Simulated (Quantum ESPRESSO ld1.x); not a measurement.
The run below uses ld1.x (Quantum ESPRESSO 7.5).

```
 &input
    zed=92.0,
    iswitch=1,
    rel=1,
    dft='PW91',
    config='[Rn] 5f2 6f1',
    prefix='ld1',
    max_out_wfc=37,
    file_charge='ld1.rho',
 /
```

Command: `OMP_NUM_THREADS=1 ld1.x < ld1.in > ld1.out`

Standard output:

```
     Program LD1 v.7.5 starts

     --------------------------- All-electron run ----------------------------

     scalar relativistic calculation

     atomic number is 92.00
     dft =PW91   lsd =0 sic =0 latt =0  beta=0.20 tr2=1.0E-14
     Exchange-correlation= PW91
                           (   1   4   2   2   0   0   0)
     mesh =2141 r(mesh) =  99.30654 a.u. xmin = -8.00 dx = 0.00800
     1 Ry =  13.60569312 eV, c = 137.03599908

     n l     nl                  e(Ry)          e(Ha)          e(eV)
     1 0     1S 1( 2.00)     -8536.9584     -4268.4792   -116151.2359
     2 0     2S 1( 2.00)     -1598.1259      -799.0629    -21743.6104
     2 1     2P 1( 6.00)     -1327.1619      -663.5810    -18056.9582
     3 0     3S 1( 2.00)      -405.2848      -202.6424     -5514.1804
     3 1     3P 1( 6.00)      -330.1115      -165.0557     -4491.3953
     4 0     4S 1( 2.00)      -105.0519       -52.5259     -1429.3034
     4 1     4P 1( 6.00)       -80.5094       -40.2547     -1095.3862
     3 2     3D 1(10.00)      -265.1311      -132.5655     -3607.2919
     5 0     5S 1( 2.00)       -25.1785       -12.5892      -342.5707
     5 1     5P 1( 6.00)       -17.5896        -8.7948      -239.3183
     4 2     4D 1(10.00)       -55.8861       -27.9430      -760.3685
     6 0     6S 1( 2.00)        -5.7245        -2.8623       -77.8864
     5 2     5D 1(10.00)        -9.6121        -4.8061      -130.7795
     4 3     4F 1(14.00)       -29.7882       -14.8941      -405.2889
     6 1     6P 1( 6.00)        -3.8126        -1.9063       -51.8735
     5 3     5F 1( 2.00)        -2.4555        -1.2277       -33.4083
     6 3     6F 1( 1.00)        -0.8300        -0.4150       -11.2929

     final scf error:  4.7E-15 reached in  34 iterations

     Etot =  -55958.513688 Ry,  -27979.256844 Ha, -761354.364853 eV

     Ekin =   65904.171481 Ry,   32952.085740 Ha,  896671.932692 eV
     Encl = -141529.797556 Ry,  -70764.898778 Ha,-1925610.993311 eV
     Eh   =   20613.108194 Ry,   10306.554097 Ha,  280455.624395 eV
     Exc  =    -945.995806 Ry,    -472.997903 Ha,  -12870.928629 eV

     normalization and overlap integrals

     s(1S/1S) =  1.000000  <r> =   0.0136  <r2> =    0.0003  r(max) =   0.0081
     s(1S/2S) = -0.054248
     s(1S/3S) = -0.023709
     s(1S/4S) = -0.012037
     s(1S/5S) = -0.006038
     s(1S/6S) = -0.002765
     s(2S/2S) =  1.000000  <r> =   0.0573  <r2> =    0.0039  r(max) =   0.0481
     s(2S/3S) = -0.015621
     s(2S/4S) = -0.007539
     s(2S/5S) = -0.003737
     s(2S/6S) = -0.001706
     s(2P/2P) =  1.000000  <r> =   0.0534  <r2> =    0.0035  r(max) =   0.0413
     s(2P/3P) = -0.011757
     s(2P/4P) = -0.005412
     s(2P/5P) = -0.002567
     s(2P/6P) = -0.001080
     s(3S/3S) =  1.000000  <r> =   0.1478  <r2> =    0.0250  r(max) =   0.1362
     s(3S/4S) = -0.005603
     s(3S/5S) = -0.002667
     s(3S/6S) = -0.001207
     s(3P/3P) =  1.000000  <r> =   0.1521  <r2> =    0.0269  r(max) =   0.1395
     s(3P/4P) = -0.004596
     s(3P/5P) = -0.002094
     s(3P/6P) = -0.000874
     s(4S/4S) =  1.000000  <r> =   0.3201  <r2> =    0.1155  r(max) =   0.3031
     s(4S/5S) = -0.001951
     s(4S/6S) = -0.000860
     s(4P/4P) =  1.000000  <r> =   0.3449  <r2> =    0.1350  r(max) =   0.3257
     s(4P/5P) = -0.001567
     s(4P/6P) = -0.000638
     s(3D/3D) =  1.000000  <r> =   0.1383  <r2> =    0.0224  r(max) =   0.1142
     s(3D/4D) = -0.003379
     s(3D/5D) = -0.001364
     s(5S/5S) =  1.000000  <r> =   0.6664  <r2> =    0.4961  r(max) =   0.6327
     s(5S/6S) = -0.000568
     s(5P/5P) =  1.000000  <r> =   0.7503  <r2> =    0.6314  r(max) =   0.7020
     s(5P/6P) = -0.000413
     s(4D/4D) =  1.000000  <r> =   0.3580  <r2> =    0.1474  r(max) =   0.3283
     s(4D/5D) = -0.001140
     s(6S/6S) =  1.000000  <r> =   1.4430  <r2> =    2.3183  r(max) =   1.3421
     s(5D/5D) =  1.000000  <r> =   0.8797  <r2> =    0.8781  r(max) =   0.7979
     s(4F/4F) =  1.000000  <r> =   0.3545  <r2> =    0.1472  r(max) =   0.2866
     s(4F/5F) = -0.000572
     s(4F/6F) = -0.000155
     s(6P/6P) =  1.000000  <r> =   1.7332  <r2> =    3.3538  r(max) =   1.5749
     s(5F/5F) =  1.000000  <r> =   1.3316  <r2> =    2.1133  r(max) =   1.0390
     s(5F/6F) = -0.000082
     s(6F/6F) =  1.000000  <r> =   4.6637  <r2> =   24.3541  r(max) =   4.2811

     ------------------------ End of All-electron run ------------------------
```

Run on one thread of a shared host, so times are rough (Intel(R) Xeon(R) Processor @ 2.60GHz): 0.89 s of CPU time, 0.94 s wall, 34 iterations on 2141 mesh points.
